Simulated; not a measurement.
CN, charge +1, singlet, geometry from GFN2-xTB (a state made from the parent by changing its charge), with bond 1-2 at 1.4 times its length; SC-NEVPT2/def2-SVP, CASSCF(2,2) run with an electronic-structure code.

Here is a job for the program.
Input:
```yaml
crystal:
  periodic: [false, false, false]
  atoms:
    - {symbol: C, position_ang: [0.00000000, 0.00000000, -1.03416360]}
    - {symbol: N, position_ang: [0.00000000, 0.00000000, 0.50860505]}
basis:
  gaussian:
    orbitals: def2-SVP
total_charge: 1
magnetization: {spin_polarized: false}
correlation: {method: sc_nevpt2, electrons: all, active_space: {window: {electrons: 2, orbitals: 2}}}
```

Output, abridged:

```
Functional definition: HF
288 factors; integrals over basis functions are off by at most 1.1e-3 eV
mean field evaluation 1: about -2477.8084 eV, gradient 5.7e1 eV
mean field evaluation 2: about -2477.8109 eV, gradient 5.7e1 eV
mean field evaluation 4: about -2486.8379 eV, gradient 7.5e0 eV
mean field evaluation 8: about -2487.0468 eV, gradient 1.7e-1 eV
mean field evaluation 16: about -2488.9386 eV, gradient 4.7e0 eV
mean field evaluation 32: about -2487.0469 eV, gradient 9.5e-5 eV
mean field evaluation 64: about -2490.6702 eV, gradient 3.8e-5 eV
mean field evaluation 96: about -2490.6650 eV, gradient 1.3e0 eV
mean field evaluation 128: about -2487.0469 eV, gradient 4.9e-3 eV
mean field -2490.67023706 eV, -91.5304429751 hartree, gradient 1.1e-6 eV, S^2 0.000000; 9 other end points of the search recorded, 0 dependent functions left out; unrestricted orbitals would lower it
reference -2490.67023706 eV, -91.5304429751 hartree; 6, 6 occupied and 22, 22 virtual orbitals, 288 factors
state -2491.67242025 eV, -91.5672725280 hartree
state -2491.67242025 eV, -91.5672725280 hartree; corrected -2496.55956540 eV, -91.7468717995 hartree
state -2491.36953943 eV, -91.5561418630 hartree
state -2491.36953943 eV, -91.5561418630 hartree; corrected -2496.59780799 eV, -91.7482771888 hartree
state -2491.36953943 eV, -91.5561418630 hartree; corrected -2496.59780799 eV, -91.7482771888 hartree
state -2491.41526711 eV, -91.5578223243 hartree
state -2491.41526711 eV, -91.5578223243 hartree; corrected -2496.47259714 eV, -91.7436757751 hartree
state -2491.36953943 eV, -91.5561418630 hartree; corrected -2496.59780799 eV, -91.7482771888 hartree
WARN: the results are in doubt because another end's mean lies 0.303 eV lower, and its corrected mean 0.038 eV higher
Total energy: -2496.59780799 eV, -91.7482771888 hartree
In doubt: another end's mean lies 0.303 eV lower, and its corrected mean 0.038 eV higher
```
